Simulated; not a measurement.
Values are calculated unless marked as measured or tabulated.
Exchange energies: the exact (Fock) value of the Kohn-Sham orbitals and density-functional approximations, as 100 (|E| - |E exact|)/|E exact|, negative where the magnitude is too small. Species: Se4+ [Ar] 3d10 4s2; C3+ [He] 2s1; Cu17+ [Ne] 3s2; Mn18+ [He] 2s2 2p3; Bi [Hg] 6p3. Code: a radial shooting solver on a logarithmic mesh with Libxc functionals. Model: non-relativistic Kohn-Sham, exchange-only LDA, spin-polarised, spherical densities, point nucleus. Every spin shell is full or empty, so the densities are truly spherical. Functionals are evaluated on that one density, not self-consistently.

functional,Se4+,C3+,Cu17+,Mn18+,Bi
exact (hartree),-83.9717,-3.91469,-47.6969,-29.7318,-365.945
LDA,-5.60,-13.31,-7.79,-9.64,-3.75
B88,+0.19,-0.30,-0.01,-0.29,+0.05
PBE,-0.29,-1.28,-0.57,-1.00,-0.35
PBEsol,-2.47,-5.59,-3.44,-4.26,-1.78
RPBE,-0.01,+0.33,-0.02,-0.10,-0.24
PW86,+0.20,+0.45,+0.41,+0.14,-0.42
OPTX,+0.96,-0.15,+0.13,-0.03,+1.92
SOGGA,-2.49,-5.77,-3.48,-4.35,-1.79
G96,+0.44,-0.11,+0.12,-0.10,+0.45
APBE,+0.57,+0.28,+0.54,+0.23,+0.23
SCAN,+0.31,-0.10,+0.18,+0.02,+0.04
r2SCAN,+0.04,-0.15,-0.14,-0.21,-0.20
Tao-Mo,-0.55,+0.50,-0.32,-0.22,-0.85
TASK,-2.44,-1.52,-3.16,-2.55,-1.80
MVS,+0.08,-0.24,-0.45,-0.45,+0.06

Run times: 5 timed runs behind this took 0.11 to 0.44 s of wall time each (median 0.14 s), on one thread (processor not recorded).
